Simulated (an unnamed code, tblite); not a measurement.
Cost and result up the ladder for TiF4(dme) (C4H10F4O2Ti) (21 atoms). Total charge 0; singlet. Geometry: PBE0-D4/def2-SVP.

```xyz
21

Ti    0.001    1.768   -0.437
F    -1.699    1.357   -0.072
F     1.700    1.234   -0.570
O    -0.216   -0.353   -1.332
C     0.731   -0.728   -2.313
C    -0.453   -1.303   -0.308
C     0.446   -1.013    0.877
O     0.217    0.305    1.341
C    -0.727    0.436    2.387
H     0.376   -1.623   -2.849
H     1.725   -0.912   -1.875
H     0.806    0.112   -3.014
H    -1.512   -1.200   -0.028
H    -0.288   -2.325   -0.689
H     0.275   -1.739    1.690
H     1.505   -1.060    0.584
H    -0.371   -0.108    3.278
H    -1.723    0.074    2.088
H    -0.795    1.507    2.615
F     0.178    3.114    0.651
F    -0.176    2.456   -2.025
```

The unnamed code on 6 threads of Intel Xeon on a shared host; xTB runs through tblite. Times are rough, summed over both states, and most runs start from the orbitals of an earlier one. PBE-QIDH/def2-TZVP serves as the yardstick here, not as an exact answer. The other state is a doublet.

The xTB rows come from tblite. Correlated methods freeze 15 core orbitals; core or outer-core shells of Ti are correlated, in sets that lack core-valence functions.

Raw xTB energies of ions are shifted by several eV.

| level | functions | wall time |
| --- | --- | --- |
| GFN2-xTB | 59 | – |
| GFN1-xTB | 69 | – |
| PBE-D4/def2-TZVP | 415 | 19 s |
| PBE0-D4/def2-TZVP | 415 | 54 s |
| PBE-QIDH/def2-TZVP (with forces) | 415 | 2.3 min |

**Question.** Estimate what each level gives for the vertical IE (eV).

**Answer.** 
```csv
level,vertical IE (eV),difference from PBE-QIDH/def2-TZVP (eV)
GFN2-xTB,14.30,3.24
GFN1-xTB,15.39,4.33
PBE-D4/def2-TZVP,9.64,-1.42
PBE0-D4/def2-TZVP,10.31,-0.76
PBE-QIDH/def2-TZVP (with forces),11.06,0.00
```
